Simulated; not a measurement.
InCl2(CCH) (C₂HCl₂In): single points at one geometry.

```yaml
crystal:
  periodic: [false, false, false]
  atoms:
    - {symbol: In, position_ang: [0.600417, 1.038353, -0.008087]}
    - {symbol: Cl, position_ang: [2.929392, 1.140926, 0.013096]}
    - {symbol: Cl, position_ang: [-0.454987, 3.116473, -0.052916]}
    - {symbol: C, position_ang: [-0.440074, -0.748067, 0.009818]}
    - {symbol: C, position_ang: [-1.047770, -1.807741, 0.015392]}
    - {symbol: H, position_ang: [-1.586978, -2.739943, 0.022697]}
basis:
  gaussian: {orbitals: def2-TZVP, initial_orbitals: start.molden}
hamiltonian: {xc: {text: "exchange = 0.90*pbe_x + 0.10*exact_x\ncorrelation = pbe_c"}}
scf: {omitted_lower_state_checks: [starts]}
output: {orbitals: {seedname: orbitals}}
```

The file start.molden holds the orbitals of an earlier run on this structure, at another level or in another basis.

```sh
$ dft run in.yaml --threads 4 --pin off --events-out ev --progress --plain --max-ram 3916MiB
```

Output, abridged:

```
Functional definition: unnamed
1304 factors; their error is unknown
mean field evaluation 1: about -32299.6113 eV, gradient 7.8e0 eV
mean field evaluation 2: about -32299.6576 eV, gradient 6.7e-2 eV
mean field evaluation 4: about -32299.6954 eV, gradient 1.8e-4 eV
mean field -32299.69536681 eV, -1186.9919112104 hartree, gradient 2.5e-5 eV, S^2 0.000000; 0 other end points of the search recorded, 0 dependent functions left out
reference -32299.69541485 eV, -1186.9919129757 hartree; 34, 34 occupied and 158, 158 virtual orbitals, 1304 factors
Total energy: -32299.69541485 eV, -1186.9919129757 hartree
Checks for a lower state left out: starts
```

Run time 2.3 s (4 threads of Arm Neoverse V2 on a shared host).

As the first input, with `hamiltonian: {xc: {text: "exchange = 0.50*pbe_x + 0.50*exact_x\ncorrelation = pbe_c"}}` (abridged; 2.4 s):

```
Functional definition: unnamed
mean field -32303.28545298 eV, -1187.1238444437 hartree, gradient 1.7e-5 eV, S^2 0.000000
Total energy: -32303.28547749 eV, -1187.1238453443 hartree
Checks for a lower state left out: starts
```

As the first input, with `gaussian: {orbitals: def2-SVP, initial_orbitals: start.molden}`, `hamiltonian: {xc: pbe, dispersion: d4}` (abridged; 0.75 s):

```
Functional definition: PBE
mean field -32287.54593400 eV, -1186.5454277899 hartree, gradient 1.1e-5 eV, S^2 0.000000
Total energy: -32287.71215211 eV, -1186.5515361927 hartree
Checks for a lower state left out: starts
```

First input, but with `hamiltonian: {xc: r2scan, dispersion: d4}` (abridged; 3.7 s):

```
Functional definition: r2SCAN
mean field -32310.87642950 eV, -1187.4028076855 hartree, gradient 2.2e-5 eV, S^2 0.000000
Total energy: -32310.91632107 eV, -1187.4042736736 hartree
Checks for a lower state left out: starts
```

The first input with `gaussian: {orbitals: def2-SVP, initial_orbitals: start.molden}`, `hamiltonian: {xc: pbe0, dispersion: d4}` (abridged; 1.1 s):

```
Functional definition: PBE0
mean field -32289.75588052 eV, -1186.6266418265 hartree, gradient 2.6e-5 eV, S^2 0.000000
Total energy: -32289.90064355 eV, -1186.6319617697 hartree
Checks for a lower state left out: starts
```

The first input with `hamiltonian: {xc: pbe0, dispersion: d4}` (abridged; 2.4 s):

```
Functional definition: PBE0
mean field -32300.96635380 eV, -1187.0386191207 hartree, gradient 2.1e-5 eV, S^2 0.000000
Total energy: -32301.11112173 eV, -1187.0439392440 hartree
Checks for a lower state left out: starts
```

The first input with `hamiltonian: {xc: {text: "exchange = 0.85*pbe_x + 0.15*exact_x\ncorrelation = pbe_c"}}` (abridged; 2.3 s):

```
Functional definition: unnamed
mean field -32300.10868892 eV, -1187.0071005179 hartree, gradient 1.6e-5 eV, S^2 0.000000
Total energy: -32300.10873393 eV, -1187.0071021718 hartree
Checks for a lower state left out: starts
```

Geometry: r2SCAN-D4/def2-SVP.

In the def2 sets In takes a core potential; there is no spin–orbit coupling.
